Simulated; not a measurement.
Q: Isoelectronic series with 21 electrons, each ion in its NIST ground configuration. Calculated with a radial shooting solver on a logarithmic mesh with Libxc functionals: Dirac Kohn-Sham, PBEsol, spin-unpolarised, spherical densities, finite nucleus; open shells are shared between the two j in proportion to 2j + 1; Fermi nuclear charge, rms radius of each element as measured or else 0.836 A^(1/3) + 0.57 fm. Total energies (hartree) and mean radii <r> (bohr):

ion    configuration  E (hartree)   3d5/2   3d3/2
Sc      [Ar] 3d1 4s2   -763.15032   1.870   1.863
Fe5+        [Ar] 3d3  -1264.43126  0.8666  0.8642
Ga10+       [Ar] 3d3  -1902.31704  0.5881  0.5860
Kr15+       [Ar] 3d3  -2678.32251  0.4523  0.4501
Nb20+       [Ar] 3d3  -3595.23074  0.3692  0.3669
Pd25+       [Ar] 3d3  -4656.55491  0.3125  0.3100
Sb30+       [Ar] 3d3  -5866.57288  0.2711  0.2684
Pm40+       [Ar] 3d3   -8754.1788  0.2145  0.2113
Dy45+       [Ar] 3d3  -10445.1188  0.1943  0.1908
Lu50+       [Ar] 3d3  -12311.9725  0.1775  0.1738
Os55+       [Ar] 3d3  -14365.2207  0.1633  0.1594
Tl60+       [Ar] 3d3  -16617.3910  0.1512  0.1471
Rn65+       [Ar] 3d3  -19083.4361  0.1408  0.1364
Pa70+       [Ar] 3d3  -21782.9500  0.1317  0.1270
Cm75+       [Ar] 3d3  -24738.4478  0.1236  0.1187
Md80+       [Ar] 3d3  -27979.9545  0.1165  0.1113
Sg85+       [Ar] 3d3  -31545.1011  0.1101  0.1047

Estimate the row of Ba35+ ([Ar] 3d3).

A: E (hartree) -7230.4078; 3d5/2 0.2395; 3d3/2 0.2366.

Run times: 18 timed runs behind this took 0.11 to 0.12 s of wall time each (median 0.11 s), on one thread (processor not recorded).
